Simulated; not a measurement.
`C[SiH](Cl)I` + `C[CH2][Mg][OH]` → `C[CH](C)[Mg][OH]` + `Cl[SiH2]I`  (formal exchange of groups at a C–Si bond)

Isolated molecules relaxed with PBE0-D4/def2-TZVP; ΔE leaves out vibrations. CCSD(T)/CBS adds triple-zeta CCSD(T) − MP2 to the extrapolated MP2 energy (def2 sets, frozen cores). DFT in def2-TZVPP. def2 core potentials past Kr. For I, Mg outer-core shells are correlated without core-valence functions, which leaves a few kJ/mol of doubt a bond. Each species was taken in one conformer, which may not be the lowest.

`C[SiH](Cl)I`:

```xyz
8

C    -0.034    0.260    1.020
Si    0.141   -0.067   -0.794
Cl   -1.384    0.853   -1.811
I     0.069   -2.467   -1.221
H     0.784   -0.215    1.566
H    -0.008    1.336    1.206
H    -0.980   -0.139    1.390
H     1.412    0.438   -1.357
```

`C[CH2][Mg][OH]`:

Cartesian coordinates in Å:
```
C 0.645 1.188 0.846
C 0.595 -0.312 0.551
Mg -0.758 -0.932 -0.919
O -1.897 -1.461 -2.159
H -0.321 1.572 1.188
H 1.375 1.436 1.626
H 0.919 1.772 -0.037
H 1.591 -0.664 0.256
H 0.362 -0.863 1.471
H -2.511 -1.737 -2.824
```

`C[CH](C)[Mg][OH]`:

Cartesian coordinates in Å:
```
C 0.069 -0.023 -1.597
C 0.507 -0.099 -0.135
C 0.857 1.292 0.389
Mg -0.879 -1.112 1.086
O -2.032 -1.969 2.111
H -0.104 -1.010 -2.038
H -0.855 0.551 -1.719
H 0.828 0.476 -2.218
H 1.421 -0.707 -0.095
H 1.261 1.272 1.405
H -0.014 1.957 0.402
H 1.610 1.783 -0.246
H -2.669 -2.410 2.655
```

`Cl[SiH2]I`:

Z-matrix (Å, degrees):
```
Si
Cl 1 2.044
I 1 2.427 2 110.8
H 1 1.477 2 108.4 3 -118.9
H 1 1.477 2 108.4 3 118.9
```

```json
{"species": "`C[SiH](Cl)I`", "CAM-B3LYP energy (Eh)": "-1088.05788"}
{"species": "`C[CH2][Mg][OH]`", "CAM-B3LYP energy (Eh)": "-355.15240"}
{"species": "`C[CH](C)[Mg][OH]`", "CAM-B3LYP energy (Eh)": "-394.45123"}
{"species": "`Cl[SiH2]I`", "CAM-B3LYP energy (Eh)": "-1048.73347"}
```

**Question.** Work out ΔE.

**Answer.** ΔE = (-394.45123) + (-1048.73347) − (-1088.05788) − (-355.15240) = 0.02558 Eh = +67.2 kJ/mol. CCSD(T)/CBS gives +67.7 kJ/mol.

Largest T1 diagnostic among the species: 0.010.

At CCSD(T), def2-SVP lies −15.9 kJ/mol from the extrapolated value and def2-TZVPP −2.3 kJ/mol. Leaving LDA and LC-ωPBE aside and taking each functional with its dispersion term where it has one, the values, not all of them listed here, spread over 6.1 kJ/mol, from revPBE-D4 to B97M-V.

Wall times of runs on species here (5 to 13 atoms): revPBE-D4/def2-TZVPP single point (4 runs), 1 to 1.9 s each; PBE-D4/def2-TZVPP single point (4 runs), 1.3 to 2.4 s each; PBE0-D4/def2-TZVPP single point (4 runs), 1.4 to 2.9 s each; B97M-V/def2-TZVPP single point (4 runs), 3.5 to 8.5 s each; PBE0-D4/def2-TZVP relaxation (4 runs), 9.5 to 52 s each; CCSD(T)/def2-TZVPP single point (4 runs), 8.5 s to 4 min each. They ran on 2 to 4 threads of Arm Neoverse V1 or Arm Neoverse V2 (where recorded). Some hosts were shared, so the times are rough. The program was a development build.
